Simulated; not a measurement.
Mc, configuration [Rn] 5f14 6d10 7s2 7p3 (a chosen configuration; the ground configuration is not known).

Method: Dirac Kohn-Sham, LDA (Slater exchange, Perdew-Wang correlation), spin-unpolarised, spherical densities, point nucleus; open shells are shared between the two j in proportion to 2j + 1; computed with a radial shooting solver on a logarithmic mesh with Libxc functionals.

Energy parts (Ry):
| part | energy |
|---|---|
| total | -102394.0926 |
| kinetic | 156472.4556 |
| electron-nucleus | -293412.7215 |
| Hartree | 35989.8358 |
| exchange-correlation | -1443.6624 |

Orbitals (lengths in bohr, moments of r in powers of bohr):
[
 {"orbital": "1s1/2", "occ.": "2", "eigenvalue (Ry)": "-15290.91", "<1/r>": "209.2"},
 {"orbital": "2s1/2", "occ.": "2", "eigenvalue (Ry)": "-3152.017", "<1/r>": "56.52"},
 {"orbital": "2p1/2", "occ.": "2", "eigenvalue (Ry)": "-3052.789", "<1/r>": "55.96"},
 {"orbital": "2p3/2", "occ.": "4", "eigenvalue (Ry)": "-2116.069", "<1/r>": "29.68"},
 {"orbital": "3s1/2", "occ.": "2", "eigenvalue (Ry)": "-849.2266", "<1/r>": "19.38"},
 {"orbital": "3p1/2", "occ.": "2", "eigenvalue (Ry)": "-806.0208", "<1/r>": "19.14"},
 {"orbital": "3p3/2", "occ.": "4", "eigenvalue (Ry)": "-578.1581", "<1/r>": "12.14"},
 {"orbital": "3d3/2", "occ.": "4", "eigenvalue (Ry)": "-519.5893", "<1/r>": "12.04"},
 {"orbital": "3d5/2", "occ.": "6", "eigenvalue (Ry)": "-482.4559", "<1/r>": "11.09"},
 {"orbital": "4s1/2", "occ.": "2", "eigenvalue (Ry)": "-246.0425", "<1/r>": "8.130"},
 {"orbital": "4p1/2", "occ.": "2", "eigenvalue (Ry)": "-225.8021", "<1/r>": "7.963"},
 {"orbital": "4p3/2", "occ.": "4", "eigenvalue (Ry)": "-160.2667", "<1/r>": "5.590"},
 {"orbital": "4d3/2", "occ.": "4", "eigenvalue (Ry)": "-131.6212", "<1/r>": "5.426"},
 {"orbital": "4d5/2", "occ.": "6", "eigenvalue (Ry)": "-121.4840", "<1/r>": "5.086"},
 {"orbital": "4f5/2", "occ.": "6", "eigenvalue (Ry)": "-83.94168", "<1/r>": "4.879"},
 {"orbital": "4f7/2", "occ.": "8", "eigenvalue (Ry)": "-80.93180", "<1/r>": "4.753"},
 {"orbital": "5s1/2", "occ.": "2", "eigenvalue (Ry)": "-65.91237", "<1/r>": "3.740"},
 {"orbital": "5p1/2", "occ.": "2", "eigenvalue (Ry)": "-56.95434", "<1/r>": "3.604"},
 {"orbital": "5p3/2", "occ.": "4", "eigenvalue (Ry)": "-37.73557", "<1/r>": "2.686"},
 {"orbital": "5d3/2", "occ.": "4", "eigenvalue (Ry)": "-25.53879", "<1/r>": "2.488"},
 {"orbital": "5d5/2", "occ.": "6", "eigenvalue (Ry)": "-22.90609", "<1/r>": "2.346"},
 {"orbital": "6s1/2", "occ.": "2", "eigenvalue (Ry)": "-13.03742", "<1/r>": "1.677"},
 {"orbital": "6p1/2", "occ.": "2", "eigenvalue (Ry)": "-9.73576", "<1/r>": "1.555"},
 {"orbital": "5f5/2", "occ.": "6", "eigenvalue (Ry)": "-8.38646", "<1/r>": "1.996"},
 {"orbital": "5f7/2", "occ.": "8", "eigenvalue (Ry)": "-7.80295", "<1/r>": "1.944"},
 {"orbital": "6p3/2", "occ.": "4", "eigenvalue (Ry)": "-5.44774", "<1/r>": "1.165"},
 {"orbital": "6d3/2", "occ.": "4", "eigenvalue (Ry)": "-1.78662", "<1/r>": "0.9190"},
 {"orbital": "6d5/2", "occ.": "6", "eigenvalue (Ry)": "-1.42257", "<1/r>": "0.8510"},
 {"orbital": "7s1/2", "occ.": "2", "eigenvalue (Ry)": "-1.37385", "<1/r>": "0.6376"},
 {"orbital": "7p1/2", "occ.": "1", "eigenvalue (Ry)": "-0.64626", "<1/r>": "0.5174"},
 {"orbital": "7p3/2", "occ.": "2", "eigenvalue (Ry)": "-0.25747", "<1/r>": "0.3486"}
]

The highest occupied level is 7p3/2 at -3.503 eV. The density falls to 0.001 e/bohr^3 at r = 4.91 bohr.

Time and hardware: the calculation behind this took 0.35 s (wall time) on one thread (processor not recorded).
